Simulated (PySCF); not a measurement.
Someone meant to run TPSS/def2-SVP (PySCF) on F3Sn (SMILES [F][Sn+]([F])[F]), charge +1, singlet, at a GFN2-xTB geometry (such geometries of metal compounds can be far from the true shape) (core potentials on Sn).

Here is a job for PySCF.
```python
from pyscf import gto, scf, dft

mol = gto.Mole()
mol.atom = '''
    Sn    0.000000   -0.000000    0.000000
    F    -1.725569   -1.090080    0.066814
    F    -0.010204    1.880154   -0.797021
    F     1.735773   -0.790074    0.730207
'''
mol.basis = 'def2-svp'
mol.ecp = {'Sn': 'def2-svp'}
mol.charge = 2
mol.spin = 0
mol.verbose = 4
mol.build()

mf = dft.RKS(mol)
mf.xc = 'tpss'
mf.kernel()
```

The log (banner, timings and long lists left out):

```
Traceback (most recent call last):
  File "input.py", line 15, in <module>
  File "site-packages/pyscf/gto/mole.py", line 2604, in build
  File "site-packages/pyscf/gto/mole.py", line 2392, in nelec
RuntimeError: Electron number 47 and spin 0 are not consistent
Note mol.spin = 2S = Nalpha - Nbeta, not 2S+1
```

**Question.** Find the mistake and give the fix.

**Answer.** The charge was typed as 2. The program stops before any SCF cycle: `RuntimeError: Electron number 47 and spin 0 are not consistent`. Mend: charge=1.
```diff
 mol.ecp = {'Sn': 'def2-svp'}
-mol.charge = 2
+mol.charge = 1
 mol.spin = 0
```
The mended run converges to -513.17581 Eh.
